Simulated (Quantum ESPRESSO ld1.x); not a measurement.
The samarium ion Sm0.5+, configuration [Xe] 4f6.5 6s1 (fractional occupations, a model configuration).

Method: Dirac Kohn-Sham, PBE, spin-unpolarised, spherical densities, point nucleus; open shells are shared between the two j in proportion to 2j + 1; computed with ld1.x of Quantum ESPRESSO 7.5.

Energy parts (eV):
part                   energy
total                 -283934
kinetic                307904
electron-nucleus      -695766
Hartree                110362
exchange-correlation    -6435

Orbitals (lengths in bohr, moments of r in powers of bohr; r(90%) holds 90 % of the orbital's charge):
orbital,occ.,eigenvalue (eV),r(90%)
1s1/2,2,-46633.828,0.0411
2s1/2,2,-7616.379,0.150
2p1/2,2,-7218.716,0.133
2p3/2,4,-6615.826,0.142
3s1/2,2,-1668.140,0.374
3p1/2,2,-1497.140,0.367
3p3/2,4,-1375.050,0.385
3d3/2,4,-1078.761,0.357
3d5/2,6,-1052.244,0.362
4s1/2,2,-331.057,0.833
4p1/2,2,-265.527,0.864
4p3/2,4,-238.770,0.906
4d3/2,4,-131.036,1.00
4d5/2,6,-126.264,1.02
4f5/2,2.78571,-2.826,1.94
4f7/2,3.71429,-2.314,2.02
5s1/2,2,-43.882,2.05
5p1/2,2,-26.612,2.38
5p3/2,4,-23.201,2.53
6s1/2,1,-5.343,6.27

The highest occupied level is 4f7/2 at -2.314 eV. Summed over all electrons, <r^2> = 66.39 bohr^2, which gives a Langevin (diamagnetic) susceptibility term of -52.6 x 10^-6 cm^3/mol.

Timing: the run behind this took 1.4 s of wall time on one thread (processor not recorded).
